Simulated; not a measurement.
Relaxations of different proposals for one formula. GeFCl3. Multiplicity 1 throughout.

Method: PBE0/def2-TZVP, restricted as run.

```
                                          start                                                                                                                                  first stationary point          final structure  point group  ΔE (kcal/mol)
-  --------------------------------------------  ------------------------------------------------------------------------------------------------------------------------------------------------------  -----------------------  -----------  -------------
A        trigonal monopyramidal, Cl at the apex                                                                                                                                                 minimum  same bonds, tetrahedral          C3v            0.0
B                            seesaw, trans Cl/F                                                                                                                                                 minimum  same bonds, tetrahedral          C3v            0.0
C  square pyramidal with the centre at the apex                                                                                                                                                 minimum  same bonds, tetrahedral          C3v            0.0
D              square planar, trans Cl/Cl, Cl/F  first-order saddle (C2v; square planar, trans Cl/Cl, Cl/F; against the end: Cl–Ge 2.15/2.17 against 2.11 Å; sorted bond angles differing by up to 72°)  same bonds, tetrahedral          C3v            0.0
E                                   tetrahedral                                                                                                                                                 minimum  same bonds, tetrahedral          C3v            0.0
F  square pyramidal with the centre at the apex                                                                                                                                                 minimum  same bonds, tetrahedral          C3v            0.0
G              square planar, trans Cl/Cl, Cl/F  first-order saddle (C2v; square planar, trans Cl/Cl, Cl/F; against the end: Cl–Ge 2.15/2.17 against 2.11 Å; sorted bond angles differing by up to 72°)  same bonds, tetrahedral          C3v            0.0
```

A symmetric start tends to keep its symmetry and may stop on a saddle point; such points were followed down their imaginary modes. ΔE is the electronic energy of the final structure above the lowest one found. Bonds are judged by distance (1.2 times the sum of covalent radii, 1.32 for bridging hydrogen, 1.5 where pieces are held stiffly; atoms across a flat four-ring of two O, N, S or halogen bridges, and doubly bridged s-block atoms, are not joined). A few starts can't show that the lowest structure is among them.
